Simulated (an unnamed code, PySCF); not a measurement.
CI₃, SMILES I[C-](I)I, charge -1. Atoms are numbered in the order given.

```xyz
4

C      0.0000     0.0000    -0.8515
I      1.8440     1.0646     0.0485
I     -1.8440     1.0646     0.0485
I      0.0000    -2.1293     0.0485
```
Charge -1, spin multiplicity 1.

The structure is a stationary point at B3LYP-D3(BJ)/def2-SVPD. The def2 effective core potentials stand for the cores of I; spin–orbit coupling is left out.

Two levels are set side by side: PBE-D3(BJ)/def2-SVPD (unnamed code) and B3LYP-D3(BJ)/def2-SVPD (unnamed code). Each level has its own optimised geometry; the coordinates shown are those of the second. Frequencies come from the Hessian of PySCF at each geometry. Differences are taken from unrounded values.

| quantity | B3LYP-D3(BJ) | PBE-D3(BJ) | PBE-D3(BJ) minus B3LYP-D3(BJ) |
|---|---|---|---|
| mean bond length (Å) | 2.312 | 2.311 | -0.001 |
| bond C1–I2 (Å) | 2.312 | 2.311 | -0.001 |
| bond C1–I3 (Å) | 2.312 | 2.311 | -0.001 |
| bond C1–I4 (Å) | 2.312 | 2.311 | -0.001 |
| highest harmonic wavenumber (cm⁻¹) | 395 | 391 | -4 |
| mean harmonic wavenumber (cm⁻¹) | 244 | 241 | -3 |
| zero-point energy (kcal/mol) | 2.10 | 2.07 | -0.03 |

Here PBE gives about what the other level gives.
